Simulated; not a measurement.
`[CH3][SnH]([F])[SiH3]` and `[CH3][SnH]([F])[SiH2]F` differ in one atom or group.

PBE0-D4/def2-TZVP geometries, multiplicity 1. Each molecule was computed in one conformer, which needn't be the lowest.

Elements past krypton have def2 core potentials.

```tsv
property	`[CH3][SnH]([F])[SiH3]`
HOMO–LUMO gap (B3LYP/def2-TZVPP) / eV	6.80
LUMO energy (ωB97M-V/def2-TZVPP) / eV	0.88
size of the dipole moment (ωB97M-V/def2-TZVPP) / D	3.00
LUMO energy (B3LYP/def2-TZVPP) / eV	-0.95
HOMO energy (PBE0/def2-TZVPP) / eV	-7.96
HOMO–LUMO gap (PBE/def2-TZVPP) / eV	5.30
```

(1) What does the change do to each property? (An estimate is asked.)

Results:

(1) The program gave:
```json
{"property": "HOMO–LUMO gap (B3LYP/def2-TZVPP) / eV", "`[CH3][SnH]([F])[SiH2]F`": "6.62", "shift": "-0.18"}
{"property": "LUMO energy (ωB97M-V/def2-TZVPP) / eV", "`[CH3][SnH]([F])[SiH2]F`": "0.66", "shift": "-0.22"}
{"property": "size of the dipole moment (ωB97M-V/def2-TZVPP) / D", "`[CH3][SnH]([F])[SiH2]F`": "2.92", "shift": "-0.08"}
{"property": "LUMO energy (B3LYP/def2-TZVPP) / eV", "`[CH3][SnH]([F])[SiH2]F`": "-1.17", "shift": "-0.22"}
{"property": "HOMO energy (PBE0/def2-TZVPP) / eV", "`[CH3][SnH]([F])[SiH2]F`": "-7.99", "shift": "-0.03"}
{"property": "HOMO–LUMO gap (PBE/def2-TZVPP) / eV", "`[CH3][SnH]([F])[SiH2]F`": "5.03", "shift": "-0.27"}
```

Dipoles are sizes alone; their direction can turn.

Positive LUMOs are unbound, so they and the gaps depend on the basis.

B3LYP here is the variant with VWN-RPA as its local correlation; programs differ in this.

Wall-clock times of runs on species here (11 atoms): PBE0-D4/def2-TZVPP single point (2 runs), 3.1 to 6 s each on 2 to 4 threads; B97M-V/def2-TZVPP single point, 6.5 s on 4 threads; PBE0-D4/def2-TZVP relaxation (2 runs), 24 to 41 s each on 2 to 4 threads, plus one NVIDIA H100 GPU for one of the runs; PBE0-D4/def2-TZVP vibrational analysis, 2.2 min on 4 threads. They ran on AMD EPYC 7B13 or AMD EPYC 7R13. The hosts and some GPUs were shared, so the times are rough. The program was a development build.
